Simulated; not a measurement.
Relaxation of C₂H₆BNOS (12 atoms, charge 0, multiplicity 1), to a largest force component of 0.015 eV/Å in at most 40 steps.

Method: RKS B3LYP/def2-SVP.

```xyz
12
Properties=species:S:1:pos:R:3
B 0.555 -1.324 1.278
N -0.714 -0.666 0.582
C -0.363 -0.290 -0.790
O -1.234 0.559 -1.351
C -0.076 1.145 -1.040
S -0.275 2.314 0.379
H 1.497 -0.622 1.468
H 0.519 -2.385 1.627
H -1.431 -1.395 0.551
H 0.003 -1.074 -1.470
H 0.482 1.442 -1.908
H 1.115 2.241 0.709
```

Where does it end, and by what steps?

It did not converge within its limit. After 39 steps the energy has fallen by 1.910 eV; H7 moved furthest, 2.38 Å.

```csv
step,energy less start (eV),largest force component (eV/Å),accepted
0,0.0000,4.469,yes
2,-1.3666,1.829,yes
4,-1.6188,0.480,yes
6,-1.6623,0.390,no
8,-1.6825,0.128,yes
10,-1.6868,0.060,yes
12,-1.6744,0.772,no
14,-1.6897,0.184,yes
16,-1.6917,0.041,yes
18,-1.6865,0.557,no
20,-1.6963,0.251,yes
22,-1.6648,0.811,no
24,-1.7210,0.210,yes
26,-1.7509,0.174,yes
28,-1.7710,0.578,yes
30,-1.7886,0.246,yes
32,-1.8215,0.230,yes
34,-1.8635,0.584,yes
36,-1.8812,0.381,yes
38,-1.9072,0.076,yes
39,-1.9102,0.288,yes
```

```xyz
12
Properties=species:S:1:pos:R:3
B 0.312 -2.006 1.096
N -0.193 -0.782 0.623
C 0.057 -0.213 -0.653
O -1.015 0.456 -1.291
C 0.104 1.245 -0.894
S -0.043 2.368 0.511
H 1.023 -2.683 0.371
H 0.025 -2.344 2.217
H -0.791 -0.195 1.213
H 0.661 -0.875 -1.286
H 0.697 1.643 -1.727
H -0.761 3.331 -0.146
```

Run time: 56 s on 2 threads of AMD EPYC 9R45 96-Core Processor (Zen 5) (shared host), peak memory 0.31 GiB.
